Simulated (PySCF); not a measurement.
These 4 structures share the formula CH7FGeSi. Theory: PySCF, PBE0-D3(BJ)/def2-SVP geometry optimisation, gas phase. One conformer each; no zero-point energy, no entropy. No frequencies were run at this level. Point groups hold within 0.08 Å.

Task: Rank from lowest to highest electronic energy at this level (kcal/mol).
A. `F[Si@@H](C)[GeH3]`
B. `[F:1][GeH2:2][CH2:3][SiH3:4]` with F1–Ge2–C3–Si4 -56°
C. `[F:1][SiH2:2][CH2:3][GeH3:4]` with F1–Si2–C3–Ge4 179°
D. `F[C@@H]([SiH3])[GeH3]`

Result: A (0.0), C (6.6), B (21.0), D (62.5).

As drawn, the lowest has an Si–F bond, which the highest lacks.

| SMILES | E (Eh) | E rel (kcal/mol) | dipole (D) | point group | A, B, C (MHz) |
| --- | --- | --- | --- | --- | --- |
| C[Si@H](F)[GeH3] | -2507.73144 | 0.0 | 1.73 | C1 | 5572, 1729, 1440 |
| F[SiH2][CH2][GeH3] | -2507.72097 | 6.6 | 1.50 | – | 15196, 1106, 1065 |
| [F][GeH2][CH2][SiH3] | -2507.69799 | 21.0 | 2.50 | C1 | 6637, 1796, 1543 |
| F[C@@H]([SiH3])[GeH3] | -2507.63178 | 62.5 | 1.35 | C1 | 5412, 1827, 1456 |

Task: How do the relative energies change in single points at PBE/pcSseg-2 (no added dispersion term) on the same geometries?

Result: 
```json
{"SMILES": "C[Si@H](F)[GeH3]", "PBE0-D3(BJ)/def2-SVP (kcal/mol)": "0.0", "PBE/pcSseg-2 (kcal/mol)": "0.0", "shift": "0.0"}
{"SMILES": "F[SiH2][CH2][GeH3]", "PBE0-D3(BJ)/def2-SVP (kcal/mol)": "6.6", "PBE/pcSseg-2 (kcal/mol)": "7.5", "shift": "+0.9"}
{"SMILES": "[F][GeH2][CH2][SiH3]", "PBE0-D3(BJ)/def2-SVP (kcal/mol)": "21.0", "PBE/pcSseg-2 (kcal/mol)": "23.9", "shift": "+2.9"}
{"SMILES": "F[C@@H]([SiH3])[GeH3]", "PBE0-D3(BJ)/def2-SVP (kcal/mol)": "62.5", "PBE/pcSseg-2 (kcal/mol)": "66.5", "shift": "+4.0"}
```

Each column counts from its own lowest isomer. The order is unchanged; the largest shift is 4.0 kcal/mol.

Wall times with 11 atoms in the input: PBE0-D3(BJ)/def2-SVP geometry optimisation (4 runs), 21 to 63 s each; PBE/pcSseg-2 NMR shielding (4 runs), 32 to 47 s each. They ran on one thread (processor not recorded). The times give a sense of scale, and aren't a controlled comparison.
